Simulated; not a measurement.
Gas-phase electronic energies from the program, PBE0-D4/def2-TZVP geometries. CCSD(T)/CBS is the MP2 limit (def2-TZVPP, def2-QZVPP) plus CCSD(T) − MP2 in def2-TZVPP, frozen cores. This one scheme is used for every species. Functionals use def2-TZVPP. B3LYP here is the variant with VWN-RPA as its local correlation; programs differ in this. One conformer a species, not always the lowest.

Reaction (redistribution): `CN[SiH](N)N` + `N[SiH](O)F` → `CN[SiH2]N` + `N[Si](N)(O)F`

`CN[SiH](N)N`:

Cartesian coordinates in Å:
```
C 0.883 1.127 -1.479
N 0.716 -0.103 -0.740
Si -0.593 -0.511 0.280
N -0.950 0.920 1.157
N -0.074 -1.961 1.037
H 1.925 1.466 -1.466
H 0.276 1.908 -1.018
H 0.572 1.043 -2.529
H 1.238 -0.879 -1.115
H -1.909 -0.876 -0.322
H -1.871 1.064 1.536
H -0.247 1.404 1.692
H -0.755 -2.602 1.410
H 0.789 -1.999 1.556
```

`N[SiH](O)F`:

Z-matrix (Å, degrees):
```
Si
O 1 1.629
F 1 1.596 2 112.6
N 1 1.699 2 110.7 3 116.3
H 1 1.474 2 104.5 3 -115.6
H 2 0.959 1 117.0 3 -71.5
H 4 1.007 1 120.5 2 -153.1
H 4 1.006 1 121.6 2 56.5
```

`CN[SiH2]N`:

Cartesian coordinates in Å:
```
C 1.535 1.151 0.235
N 0.667 0.162 -0.360
Si -0.963 -0.117 0.074
N -1.348 -1.740 -0.308
H 2.560 0.778 0.327
H 1.182 1.383 1.243
H 1.569 2.096 -0.324
H 0.971 -0.159 -1.266
H -2.012 0.664 -0.651
H -1.017 0.285 1.511
H -2.279 -1.988 -0.597
H -0.864 -2.514 0.115
```

`N[Si](N)(O)F`:

Z-matrix (Å, degrees):
```
Si
N 1 1.695
O 1 1.637 2 119.6
N 1 1.685 2 109.0 3 -119.1
F 1 1.605 2 102.6 3 116.5
H 2 1.005 1 121.3 3 -92.7
H 2 1.005 1 121.7 3 61.7
H 3 0.958 1 116.8 2 83.1
H 4 1.004 1 122.0 2 -41.3
H 4 1.005 1 121.9 2 158.9
```

```tsv
level	ΔE (kJ/mol)	difference from CCSD(T)/CBS
PBE-D4	-3.8	0.8
r2SCAN-D4	-6.0	-1.4
ωB97X-V	-5.9	-1.3
B2PLYP	-5.0	-0.4
PBE	-4.4	0.2
r2SCAN	-6.3	-1.7
B3LYP	-6.3	-1.7
CCSD/def2-TZVPP	-5.6	-1.0
CCSD(T)/def2-TZVPP	-4.3	0.3
SCS-MP2/def2-QZVPP	-4.0	0.6
CCSD(T)/CBS	-4.6	0
```

Largest T1 diagnostic among the species: 0.011.

In def2-TZVPP, CCSD(T) changes the Hartree–Fock value by +6.3 kJ/mol (the triples alone add +1.3 kJ/mol) and MP2 changes it by +7.7 kJ/mol.

CCSD(T)/CBS has its own doubt, a few kJ/mol and more with outer-core shells, so smaller differences from it don't rank the levels.

Wall-clock times of runs on species here (8 to 14 atoms): PBE0-D4/def2-TZVPP single point (4 runs), 2 to 3.5 s each on 2 to 4 threads; r2SCAN-D4/def2-TZVPP single point (4 runs), 3 to 7 s each on 2 to 4 threads; wB97X-V/def2-TZVPP single point (4 runs), 5 to 9 s each on 2 to 4 threads; MP2/def2-QZVPP single point (3 runs), 16 to 32 s each on 4 threads; PBE0-D4/def2-TZVP relaxation (4 runs), 18 to 38 s each on 2 to 4 threads; CCSD(T)/def2-TZVPP single point (4 runs), 3.2 s to 4.9 min each on 2 to 4 threads, plus one NVIDIA H100 GPU for one of the runs. They ran on various AMD EPYC and Arm Neoverse processors. The hosts and some GPUs were shared, so the times are rough. The program was a development build.
